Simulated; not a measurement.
Species: Md III. Configuration: [Rn] 5f13 (the NIST ground configuration).

All-electron calculation, Dirac Kohn-Sham, PBE, spin-unpolarised, spherical densities, finite nucleus; open shells fill j = l - 1/2 first; Fermi nuclear charge, rms radius 5.89 fm (estimated from 0.836 A^(1/3) + 0.57 fm). Program: a radial shooting solver on a logarithmic mesh with Libxc functionals.

Energy parts (hartree):
| part | energy |
|---|---|
| total | -35810.4569 |
| kinetic | 46422.3074 |
| electron-nucleus | -94792.6323 |
| Hartree | 13131.5590 |
| exchange-correlation | -571.6909 |

Orbitals (lengths in bohr, moments of r in powers of bohr; <r^-3> diverges for s and p1/2; r(max) is where P^2 peaks):
\begin{tabular}{lrrrrrr}
orbital & occ. & eigenvalue (hartree) & r(max) & <r^-3> & <r^2> & <1/r> \\ \hline
1s1/2 & 2 & -5357.263 & 0.006778 & - & 0.0001990 & 146.4 \\
2s1/2 & 2 & -1038.331 & 0.04183 & - & 0.002882 & 37.89 \\
2p1/2 & 2 & -1006.245 & 0.02891 & - & 0.001934 & 37.99 \\
2p3/2 & 4 & -779.9318 & 0.03909 & 49880 & 0.003088 & 25.42 \\
3s1/2 & 2 & -269.9621 & 0.1188 & - & 0.01874 & 13.61 \\
3p1/2 & 2 & -254.8856 & 0.1092 & - & 0.01663 & 13.55 \\
3p3/2 & 4 & -201.4813 & 0.1292 & 12900 & 0.02264 & 10.21 \\
3d3/2 & 4 & -177.7512 & 0.09855 & 2318 & 0.01678 & 10.11 \\
3d5/2 & 6 & -167.5710 & 0.1037 & 1678 & 0.01835 & 9.509 \\
4s1/2 & 2 & -72.66152 & 0.2633 & - & 0.08529 & 5.839 \\
4p1/2 & 2 & -65.58889 & 0.2583 & - & 0.08393 & 5.736 \\
4p3/2 & 4 & -51.02738 & 0.2959 & 3585 & 0.1094 & 4.593 \\
4d3/2 & 4 & -39.86945 & 0.2824 & 616.8 & 0.1062 & 4.421 \\
4d5/2 & 6 & -37.29919 & 0.2927 & 433.0 & 0.1139 & 4.209 \\
4f5/2 & 6 & -22.59530 & 0.2438 & 112.9 & 0.1025 & 3.973 \\
4f7/2 & 8 & -21.87707 & 0.2482 & 104.2 & 0.1060 & 3.894 \\
5s1/2 & 2 & -17.11404 & 0.5346 & - & 0.3470 & 2.655 \\
5p1/2 & 2 & -14.16629 & 0.5446 & - & 0.3686 & 2.545 \\
5p3/2 & 4 & -10.36598 & 0.6192 & 928.6 & 0.4814 & 2.104 \\
5d3/2 & 4 & -6.05294 & 0.6539 & 137.4 & 0.5798 & 1.885 \\
5d5/2 & 6 & -5.49331 & 0.6771 & 94.38 & 0.6263 & 1.798 \\
5f5/2 & 6 & -0.78148 & 0.7972 & 13.14 & 1.387 & 1.269 \\
5f7/2 & 7 & -0.70251 & 0.8148 & 11.63 & 1.511 & 1.225 \\
6s1/2 & 2 & -2.80115 & 1.122 & - & 1.700 & 1.096 \\
6p1/2 & 2 & -1.92383 & 1.214 & - & 2.123 & 0.9716 \\
6p3/2 & 4 & -1.34989 & 1.438 & 127.9 & 3.092 & 0.7782 \\
\end{tabular}

The highest occupied level is 5f7/2 at -19.116 eV. The electron density at the nucleus is 1.328e+07 e/bohr^3.

Time and hardware: the run behind this needed 0.16 s on one thread (processor not recorded).
